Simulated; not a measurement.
Question: Charge is removed step by step from the 5p down level of Hf, starting from [Kr] 4d10 4f14 5s2 5p(up 3, down 3) 5d2 6s2. Code: a radial shooting solver on a logarithmic mesh with Libxc functionals. Model: scalar-relativistic Kohn-Sham, SCAN, spin-polarised, spherical densities, finite nucleus; open shells are filled with parallel spins first (spin-orbit coupling, left out, can overturn this in heavy ions); meta-GGA in the generalised Kohn-Sham scheme; Fermi nuclear charge, rms radius 5.347 fm. At the starting occupation the eigenvalue is -35.293 eV. Estimate the energy to remove one whole electron from this level, the eigenvalue at the end, and how far E(n) bends from a straight line.

Answer: Delta-SCF 40.581 eV; final eigenvalue -46.619 eV; the deviation from the straight line is -1.419 eV at 0.5 electron removed, the largest on the grid computed. Slater's transition state (half an electron removed) gives 40.477 eV. The mean slope of the eigenvalue, de/dn, is 11.3 eV per electron.

Run times: 10 timed runs behind this took 0.5 to 1.9 s of wall time each (median 0.57 s), on one thread of Arm Neoverse N1. The hosts were shared with other jobs, which can slow a run.
